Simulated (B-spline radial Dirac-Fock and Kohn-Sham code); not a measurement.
# Electron momentum distribution of Rn³⁵⁺: Compton profiles

System: radon as Rn³⁵⁺, configuration [Kr] 4d10 4f5.

Method: the impulse approximation on Dirac-Fock orbitals of the configuration average with a finite nucleus. Computed with a radial finite-basis atomic code. pz is in atomic units of momentum; subshell profiles are per electron, for a selection of subshells; open shells are spread over both j values by their weights.

```
 pz   J total   J 2s1/2   J 3s1/2   J 4p1/2   J 4f7/2
  0     2.358    0.0294    0.0640    0.0760    0.0464
0.5     2.352    0.0294    0.0636    0.0760    0.0464
0.6     2.350    0.0294    0.0635    0.0760    0.0464
0.8     2.344    0.0293    0.0631    0.0759    0.0464
  1     2.335    0.0293    0.0627    0.0759    0.0464
1.2     2.326    0.0293    0.0621    0.0757    0.0464
1.4     2.314    0.0292    0.0615    0.0755    0.0464
1.6     2.300    0.0291    0.0608    0.0752    0.0464
1.8     2.284    0.0291    0.0599    0.0748    0.0464
  2     2.267    0.0290    0.0590    0.0742    0.0464
2.5     2.214    0.0287    0.0564    0.0721    0.0464
  3     2.148    0.0285    0.0534    0.0687    0.0463
  4     1.980    0.0278    0.0465    0.0584    0.0460
  5     1.773    0.0269    0.0390    0.0449    0.0448
  7     1.329    0.0247    0.0248    0.0200    0.0387
 10    0.8353    0.0206    0.0108   0.00650    0.0234
 15    0.4527    0.0135   0.00503   0.00515   0.00652
 20    0.2687   0.00770   0.00475   0.00200   0.00157
 30    0.1084   0.00199   0.00176  0.000355  0.000105
 40   0.05134  0.000795  0.000365  0.000320  1.02e-05
 60   0.01662  0.000683  0.000156  0.000118    < 1e-6
100  0.003735  0.000282  7.19e-05  1.29e-05    < 1e-6
```

J(0) = 2.358. The 4d5/2 subshell gives the largest part, 16 %.

Mean momentum ⟨p⟩ by subshell (a.u.): 1s1/2 98.3, 2s1/2 35.0, 2p1/2 45.7, 2p3/2 38.2, 3s1/2 17.6, 3p1/2 21.0, 3p3/2 18.8, 3d3/2 22.5, 3d5/2 21.8, 4s1/2 9.90, 4p1/2 11.1, 4p3/2 10.3, 4d3/2 11.6, 4d5/2 11.3, 4f5/2 12.6, 4f7/2 12.4.
